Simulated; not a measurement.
Gas-phase electronic energies from the program, PBE0-D4/def2-TZVP geometries. CCSD(T)/CBS is the MP2 limit (def2-TZVPP, def2-QZVPP) plus CCSD(T) − MP2 in def2-TZVPP, frozen cores. This one scheme is used for every species. DFT in def2-TZVPP. B3LYP here is the variant with VWN-RPA as its local correlation; programs differ in this. One conformer a species, not always the lowest.

Consider the redistribution: `CC[SiH](Cl)Cl` + `O[SiH2][SiH2]F` → `F[SiH2][SiH](Cl)Cl` + `CC[SiH2]O`.

```
             level  ΔE (kcal/mol)  difference from CCSD(T)/CBS
            PBE-D4            1.2                         -0.5
           PBE0-D4            1.6                         -0.1
          B3LYP-D4            1.4                         -0.3
           ωB97X-V            2.0                          0.3
           ωB97M-V            1.7                          0.0
            r2SCAN            1.5                         -0.2
              PBE0            1.6                         -0.1
     HF/def2-TZVPP            2.0                          0.3
    MP2/def2-TZVPP            2.0                          0.3
   CCSD/def2-TZVPP            2.0                          0.3
CCSD(T)/def2-TZVPP            1.9                          0.2
    MP2/def2-QZVPP            1.9                          0.2
SCS-MP2/def2-QZVPP            1.8                          0.1
      HF/CBS(def2)            2.0                          0.3
     MP2/CBS(def2)            1.8                          0.1
    CCSD/CBS(def2)            1.8                          0.1
       CCSD(T)/CBS            1.7                            0
```

Largest T1 diagnostic among the species: 0.012.

CCSD(T)/CBS has its own doubt, a few kJ/mol and more with outer-core shells, so smaller differences from it don't rank the levels.

Wall times of runs on species here (8 to 12 atoms): PBE-D4/def2-TZVPP single point (4 runs), 1.2 to 11 s each on 2 to 4 threads; B97M-V/def2-TZVPP single point (3 runs), 3.5 to 25 s each on 2 to 4 threads; CCSD(T)/def2-TZVPP single point (4 runs), 9 to 59 s each on 2 to 4 threads, plus one NVIDIA H100 GPU for 2 of the runs; PBE0-D4/def2-TZVP vibrational analysis (2 runs), 65 to 92 s each on 4 threads. They ran on various AMD EPYC and Intel Xeon processors (where recorded). Some hosts and some GPUs were shared, so the times are rough. The program was a development build.
